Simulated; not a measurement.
V III, configuration [Ne] 3s2 3p5.75 3d3 4d0.25 (fractional occupations, a model configuration).

Calculated with a radial shooting solver on a logarithmic mesh with Libxc functionals: scalar-relativistic Kohn-Sham, LDA (Slater exchange, Perdew-Zunger correlation), spin-polarised, spherical densities, point nucleus; open shells are filled with parallel spins first.

Energy parts (hartree):
total: -945.81810
kinetic: 954.12982
electron-nucleus: -2238.70125
Hartree: 381.48048
exchange-correlation: -42.72716

Orbitals (lengths in bohr, moments of r in powers of bohr; <r^-3> diverges for s and p1/2; r(90%) holds 90 % of the orbital's charge):
orbital  occ.  eigenvalue (hartree)    <r^-3>       <r^4>  r(90%)
1s up       1             -197.3959         -  0.00009130   0.119
1s down     1             -197.3922         -  0.00009129   0.119
2s up       1             -22.82114         -     0.02245   0.480
2s down     1             -22.77509         -     0.02231   0.480
2p up       3             -19.20979     309.9     0.01776   0.451
2p down     3             -19.17218     310.7     0.01761   0.451
3s up       1              -3.32041         -       1.725    1.42
3s down     1              -3.20273         -       1.755    1.42
3p up       3              -2.36565     37.56       2.484    1.55
3p down  2.75              -2.25089     37.09       2.561    1.56
3d up       3              -0.91777     2.940       9.315    2.14
3d down     0              -0.81294     2.826       11.16    2.23
4s up       0              -0.71917         -       106.2    3.98
4s down     0              -0.66573         -       119.4    4.10
4p up       0              -0.53123     4.023       212.0    4.74
4p down     0              -0.48728     3.627       248.3    4.94
4d up    0.25              -0.29857    0.2913       984.4    6.97
4d down     0              -0.27164    0.2624        1269    7.43
4f up       0              -0.17728  0.008448        3469    9.55
4f down     0              -0.16409  0.006647        4596    10.2
5d up       0              -0.15172    0.1281       12220    13.0
5d down     0              -0.14261    0.1177       15250    13.7

The highest occupied level is 4d up at -8.124 eV. The configuration is held as typed, so some empty levels lie below it. The density falls to 0.001 e/bohr^3 at r = 3.22 bohr. Summed over all electrons, <r^2> = 22.21 bohr^2, which gives a Langevin (diamagnetic) susceptibility term of -17.6 x 10^-6 cm^3/mol.

Cost: the calculation behind this took 0.18 s on one thread (processor not recorded).
